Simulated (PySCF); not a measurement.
Several orderings of computed values.

Species are written as SMILES; each is one conformer at its optimised geometry, gas phase, non-relativistic unless stated. Electronic properties by PySCF.

Dipoles, sizes and rotational constants follow the conformer. The torsions of the flexible species, by atom-mapped SMILES:
- `[CH2:1]=[C:2]=[CH:3][C:4]([OH:5])[CH2:6][CH2:7][CH3:8]`: C2–C3–C4–O5 -179°, C3–C4–C6–C7 -81°, C4–C6–C7–C8 179°, H–O5–C4–C3 0°
- `[CH3:1][O:2][C:3]1=[CH:4][CH:5][C@H:6]([CH3:7])[CH2:8]1`: C1–O2–C3–C4 0°
- `[CH2:1][C@@:2]1([CH2:3][OH:4])[CH:5]=[C:6]([CH3:7])[CH2:8]1`: C1–C2–C3–O4 56°, H–O4–C3–C2 53°

The conformers of `O[CH][C@]12CC[C@H](C1)C2` [doublet state] aren't listed.

Task: Rank by smallest rotational constant, lowest first (GFN2-xTB).
A. `c1(c(C#CC)ccs1)[S-]`
B. `C=C=C[C](O)CCC` [radical]
C. `[CH2][C@@]1(CO)C=C(C)C1` [radical]
D. `COC1=C[CH][C@H](C)C1` [radical]

Result: A (0.569 GHz), B (0.948 GHz), D (1.095 GHz), C (1.199 GHz).

Task: Give the two extremes of that set in cm⁻¹.

Result: `CC#Cc1ccsc1[S-]`: 0.0190 cm⁻¹; `[CH2][C@@]1(CO)C=C(C)C1` [doublet state]: 0.0400 cm⁻¹.

Task: Rank by isotropic g value, highest first (unrestricted B3LYP/pcH-1, mean-field spin–orbit at GFN2-xTB geometries).
A. `O[CH][C@]12CC[C@H](C1)C2` [radical]
B. `C=C=C[C](O)CCC` [radical]
C. `[CH2][C@@]1(CO)C=C(C)C1` [radical]
D. `COC1=C[CH][C@H](C)C1` [radical]

Result: A (2.00313), D (2.00291), B (2.00272), C (2.00257).

Task: By how much do the two ends of that ranking differ?

Result: By 0.00056, between `O[CH][C@]12CC[C@H](C1)C2` [doublet state] and `[CH2][C@@]1(CO)C=C(C)C1` [doublet state].

Timing: 5 timed runs behind this (inputs of 14 to 19 atoms) needed 34 s to 1.7 min of wall time each (median 93 s), on one thread of Arm Neoverse V1 or Arm Neoverse V2. The hosts were shared with other jobs, which can slow a run.
